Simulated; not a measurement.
CH$_{7}$NO$_{2}$Si (`N[SiH](O)CO`). Total charge 0; spin multiplicity 1.

| atom | x (Å) | y (Å) | z (Å) |
| --- | --- | --- | --- |
| N1 | 1.429 | -0.669 | -0.232 |
| Si2 | -0.156 | -0.246 | -0.777 |
| O3 | -1.132 | -1.549 | -0.553 |
| C4 | -0.632 | 1.175 | 0.356 |
| O5 | -0.457 | 0.745 | 1.705 |
| H6 | 2.182 | -0.004 | -0.335 |
| H7 | 1.765 | -1.600 | -0.427 |
| H8 | -0.274 | 0.087 | -2.220 |
| H9 | -1.361 | -1.740 | 0.359 |
| H10 | -1.688 | 1.435 | 0.234 |
| H11 | -0.060 | 2.093 | 0.150 |
| H12 | 0.385 | 0.273 | 1.740 |

Question: List the harmonic frequencies (cm⁻¹, unscaled) at PBE0-D4/def2-TZVP. (An estimate is asked.)

Answer: the program gave: 76, 144, 185, 262, 286, 360, 441, 500, 520, 642, 722, 766, 788, 836, 883, 916, 960, 1056, 1172, 1274, 1401, 1467, 1581, 2210, 2989, 3090, 3582, 3672, 3782, 3901.

Question: Is this a minimum?

Answer: Yes, all 30 modes are real.

Question: Give the ideal-gas thermochemistry at 298.15 K and 1 bar (rigid rotor, harmonic oscillator; point group C1, symmetry number 1).

Answer: Zero-point energy 242.0 kJ/mol; H(298) − E = 264.3 kJ/mol; entropy 348.4 J/(mol·K), of which translation 165.4, rotation 110.7, vibration 72.2; G(298) − E = 160.4 kJ/mol. Modes under 100 cm⁻¹ are hindered rotations or soft bends, so the harmonic entropy is rough.

Question: Rotational constants (cm⁻¹)?

Answer: 0.1686, 0.1042, 0.08613.

Wall times of runs on this molecule (12 atoms): PBE0-D4/def2-TZVP relaxation, 30 s; PBE0-D4/def2-TZVP vibrational analysis, 2.2 min. They ran on 4 threads of Arm Neoverse V2. The hosts were shared, and the program was a development build.
